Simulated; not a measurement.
Breaking the Ge1–H3 bond in FGeH3 (SMILES [F][GeH3]) (multiplicity 1 held, fragments rigid). Energies count from the point at 1.534 Å.
Geometry at that point (charge 0, multiplicity 1):
```xyz
5

Ge    -0.3005     0.1226    -0.0579
F      1.2981    -0.5297     0.2501
H     -0.9424    -0.7984    -1.1039
H     -0.0854     1.5490    -0.5810
H     -1.0394     0.0929     1.2866
```

```tsv
level	energy at R = 4.910 Å (kJ/mol)	cost
R-HF/cc-pVDZ	734.1	-
U-HF/cc-pVDZ	296.7	-
R-MP2/cc-pVDZ	475.6	-
U-MP2/cc-pVDZ	351.2	-
R-SCS-MP2/cc-pVDZ	431.7	-
U-SCS-MP2/cc-pVDZ	361.3	-
R-CCSD(T)/cc-pVDZ	335.3	-
U-CCSD(T)/cc-pVDZ	363.2	-
R-CCSDT/cc-pVDZ	366.1	-
R-CCSDT(Q)/cc-pVDZ	361.2	-
CASSCF(2,2)/cc-pVDZ	337.1	-
SC-NEVPT2 on CASSCF(2,2)/cc-pVDZ	350.8	×1
FIC-MRCISD on CASSCF(2,2)/cc-pVDZ	362.0	-
FIC-MRCISD+Q on CASSCF(2,2)/cc-pVDZ	364.4	×1
```

The rows run from 296.7 (U-HF/cc-pVDZ) to 734.1 kJ/mol (R-HF/cc-pVDZ). In cc-pVDZ the value moves R-HF 734.1, R-MP2 475.6, R-CCSD(T) 335.3, a shift of -398.8 from R-HF to R-CCSD(T). At this distance R-CCSD(T) falls well below R-CCSDT(Q) (361.2) and FIC-MRCISD+Q (364.4) because perturbative triples on a closed-shell reference overshoot as the bond breaks: its 335.3 is a failure of the method, not the bond's true energy.

Restricted levels (R-, RO-) in cc, def2 and unpolarised 6-31G sets keep to the state of the molecule at rest. Unrestricted levels (U-) break spin symmetry where that is lower. Active spaces are followed from a long bond inwards. Levels need not reach the same state.

Frozen-core correlation. Filled d and f shells under p-block atoms count as core.

Doubts at one or more of the structures used: a restricted determinant that unrestricted orbitals would lower (R-HF/cc-pVDZ, R-MP2/cc-pVDZ, R-SCS-MP2/cc-pVDZ, R-CCSD(T)/cc-pVDZ, R-CCSDT/cc-pVDZ, R-CCSDT(Q)/cc-pVDZ); a spin-contaminated determinant (U-HF/cc-pVDZ, U-MP2/cc-pVDZ, U-SCS-MP2/cc-pVDZ, U-CCSD(T)/cc-pVDZ); other coupled-cluster roots lie near (R-CCSD(T)/cc-pVDZ, R-CCSDT/cc-pVDZ, R-CCSDT(Q)/cc-pVDZ); T1 above 0.05 (R-CCSD(T)/cc-pVDZ, R-CCSDT/cc-pVDZ, R-CCSDT(Q)/cc-pVDZ).

Run with an electronic-structure code (Gaussian orbitals). Each number belongs to the level named beside it.

Costs are rough ratios of core time to FIC-NEVPT4(SD) on CASSCF(2,2)/cc-pVDZ (about 6 s over the structures, on one shared machine); a dash marks a level with no comparable run of its own.

The program is a quantum-chemistry and plane-wave code.
